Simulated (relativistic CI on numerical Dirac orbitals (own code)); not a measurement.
Np5+: O4,5 absorption edge

Computed with this model: Dirac-Coulomb-Breit CI, KLI orbitals optimised for each configuration, a model potential for QED, valence Slater integrals scaled by 0.8, multiplet model of core-to-valence dipole absorption; configurations [Rn] 5f2 → [Xe] 4f14 5d9 5f3 6s2 6p6; 10 K; Lorentzian 1.5 eV and Gaussian 0.3 eV FWHM. Energies are those of the free ion, without screening or charge transfer. The branching ratio is the share of the lower-energy edge in the whole absorption, uncertain by about 0.02 where the edges overlap. S is read from ⟨S²⟩ = S(S + 1).

Computed curve for free ion, scaled to 100 at the maximum (points under 2 are left out and the grid is thinned):

(Energy (eV), Intensity): (104.25, 2.2), (104.75, 3.0), (105.25, 4.2), (105.75, 5.9), (106.25, 8.2), (106.75, 9.2), (107.25, 9.5), (107.75, 9.3), (108.25, 8.6), (108.75, 8.0), (109.25, 7.3), (109.75, 5.4), (110.25, 3.9), (110.75, 3.2), (111.25, 3.1), (111.75, 3.2), (112.25, 3.6), (112.75, 4.2), (113.25, 4.9), (113.75, 5.7), (114.25, 6.9), (114.75, 8.9), (115.25, 12.1), (115.75, 16.8), (116.25, 25.9), (116.75, 44.4), (117.25, 67.4), (117.75, 66.6), (118.25, 42.5), (118.75, 24.3), (119.50, 13.6), (120.00, 11.2), (120.50, 10.9), (121.00, 12.6), (121.50, 15.1), (122.00, 14.6), (122.50, 13.5), (123.00, 14.6), (123.50, 18.7), (124.00, 27.3), (124.50, 45.5), (125.00, 78.4), (125.50, 100.0), (126.00, 90.7), (126.50, 73.8), (127.00, 78.0), (127.50, 90.9), (128.00, 67.1), (128.50, 37.7), (129.00, 22.5), (129.50, 14.9), (130.00, 10.4), (130.50, 7.7), (131.00, 6.0), (131.50, 4.8), (132.00, 3.9), (132.50, 3.3), (133.00, 2.8), (133.50, 2.4), (134.00, 2.1)

The ground state has S = 0.92, and the centroid lies at 122.45 eV.
